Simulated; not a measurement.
Computed order of ionisation of tennessine. At each step one electron was removed from each of the four highest sub-shells of the ion before, moves of one valence electron (up to charge 6) and the configuration listed by NIST were tried, and the lowest configuration was kept. Level of theory: Dirac Kohn-Sham, BLYP, spin-unpolarised, spherical densities, finite nucleus; Fermi nuclear charge, rms radius of each element as measured or else 0.836 A^(1/3) + 0.57 fm (a radial shooting solver on a logarithmic mesh with Libxc functionals). Sub-shells are occupied by j as written (lower j first in brackets).

| species | lowest configuration found | margin to the next tried (eV) | IE (eV) |
|---|---|---|---|
| Ts | [Rn] 5f14 6d10 7s2 7p(1/2: 2, 3/2: 3) | - | 7.700 |
| Ts+ | [Rn] 5f14 6d10 7s2 7p(1/2: 2, 3/2: 2) | 8.455 | 14.798 |
| Ts2+ | [Rn] 5f14 6d10 7s2 7p(1/2: 2, 3/2: 1) | 9.240 | 22.603 |
| Ts3+ | [Rn] 5f14 6d10 7s2 7p(1/2: 2, 3/2: 0) | 10.079 | 41.919 |
| Ts4+ | [Rn] 5f14 6d10 7s2 7p(1/2: 1, 3/2: 0) | 12.657 | 52.849 |
| Ts5+ | [Rn] 5f14 6d10 7s2 | 13.141 | 77.817 |
| Ts6+ | [Rn] 5f14 6d10 7s1 | 7.621 | 90.551 |
| Ts7+ | [Rn] 5f14 6d10 | 8.838 | 113.72 |
| Ts8+ | [Rn] 5f14 6d(3/2: 4, 5/2: 5) | 7.202 | 130.40 |
| Ts9+ | [Rn] 5f14 6d(3/2: 4, 5/2: 4) | 7.512 | 147.54 |
| Ts10+ | [Rn] 5f14 6d(3/2: 4, 5/2: 3) | 7.827 | 165.10 |
| Ts11+ | [Rn] 5f14 6d(3/2: 4, 5/2: 2) | 8.146 | 183.06 |
| Ts12+ | [Rn] 5f14 6d(3/2: 4, 5/2: 1) | 8.470 | 201.41 |
| Ts13+ | [Rn] 5f14 6d(3/2: 4, 5/2: 0) | 8.799 | 229.25 |

Spin polarisation and multiplet splitting are left out, so open shells lie too high by an amount that depends on their filling.

Run times: 15 timed runs behind this needed 0.25 to 5.2 s of wall time each (median 0.27 s), on one thread (processor not recorded).
